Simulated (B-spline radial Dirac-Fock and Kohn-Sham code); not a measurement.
## X-ray lines that fill the 1s vacancy in Th⁺

System: Th⁺, configuration [Rn] 6d1 7s2.

Level of theory: independent-particle rates on relativistic LDA orbitals of the hole state (multipoles up to L = 3, Coulomb Auger matrix elements, transition energies from Dirac-Fock); an atomic code on a B-spline grid.

```
line  multipole  energy (eV)  rate (s⁻¹)  share (%)
K-L1         M1      89164.6    1.23e+14     0.0973
K-L2         E1      89949.6    3.76e+16       29.8
K-L3         E1      93342.2    6.09e+16       48.2
K-M1         M1     104450.8    3.93e+13     0.0311
K-M2         E1     104804.5    6.88e+15       5.44
K-M3         E1     105588.6    1.35e+16       10.7
K-M4         E2     106149.3    2.33e+14      0.184
K-M5         E2     106307.9    2.69e+14      0.213
K-N2         E1     108464.8    1.71e+15       1.35
K-N3         E1     108668.6    3.46e+15       2.74
K-N4         E2     108923.4    6.72e+13     0.0532
K-N5         E2     108961.1    7.79e+13     0.0617
K-O2         E1     109406.7    3.99e+14      0.316
K-O3         E1     109452.9    8.07e+14      0.639
K-P2         E1     109618.0    7.56e+13     0.0599
K-P3         E1     109626.3    1.47e+14      0.117
```

The listed lines hold 100.0 % of the radiative rate. The radiative width is 83.2 eV in the length form and 85.1 eV in the velocity form; the two differ because the transition energies are not eigenvalue differences of the potential that gave the orbitals. Kα2/Kα1 is 0.617 and Kβ/Kα is 0.282.

Values without a named source are computed, but for edge energies of neutral atoms, which are taken from tables.
